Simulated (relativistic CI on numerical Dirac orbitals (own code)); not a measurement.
# No²²⁺: q coefficients and field-shift factors

Computed by Dirac-Coulomb-Breit CI, separate exchange-only KLI orbitals for each configuration, derivatives by finite differences, unscaled Slater integrals, QED left out (own radial code, finite nucleus).

Configurations in the expansion (outside the closed core [Xe] 4f14): 5d¹⁰6s², 5d¹⁰6s5f, 5d¹⁰6s6p, 5d¹⁰6s6d, 5d⁹6s²5f, 5d¹⁰5f², 5d⁹5f³. Double excitations out of closed p, d and f shells are left out; levels of such configurations are missing from the list, as are those of other unlisted configurations, and high levels can miss mixing partners.

With x = (α/α₀)² − 1 an excitation energy changes as ω = ω₀ + qx; K = 2q/ω₀ is the relative enhancement. Terms are leading LS components, so labels can repeat. The field-shift factor is F = δν/δ⟨r²⟩ for the transition from the lowest level.

Lowest level 5d¹⁰6s² ¹S0.

```
        Level  ω₀ (cm⁻¹)   q (cm⁻¹)     K  F (GHz/fm²)
5d¹⁰6s5f ³F°2      80137     743100  18.5        -3400
5d¹⁰6s5f ³F°3      84910     746300  17.6        -3410
5d¹⁰6s5f ³F°4     111646     768900  13.8        -3380
5d¹⁰6s5f ¹F°3     121995     775400  12.7        -3420
  5d¹⁰5f² ³H4     174232  1.485e+06  17.1        -6790
  5d¹⁰5f² ³F2     187577  1.487e+06  15.9        -6790
  5d¹⁰5f² ³H5     203330  1.511e+06  14.9        -6780
  5d¹⁰5f² ¹G4     211149  1.511e+06  14.3        -6780
  5d¹⁰5f² ³F3     211586  1.511e+06  14.3        -6780
  5d¹⁰5f² ³H6     223969  1.521e+06  13.6        -6770
  5d¹⁰5f² ³P0     224718  1.488e+06  13.2        -6780
  5d¹⁰5f² ³P2     232142  1.509e+06    13        -6780
  5d¹⁰5f² ³P1     241576   1.51e+06  12.5        -6780
```

At this charge transitions that keep the count of f electrons are usually good to a few per cent. Terms inside the open d or f shell come out 10 to 20 % too wide with unscaled integrals. Levels that differ in their count of f electrons can be misplaced by several ten thousand cm⁻¹, since the correlation energy of f electrons is missing or only estimated; rates across such gaps can be off by orders of magnitude.
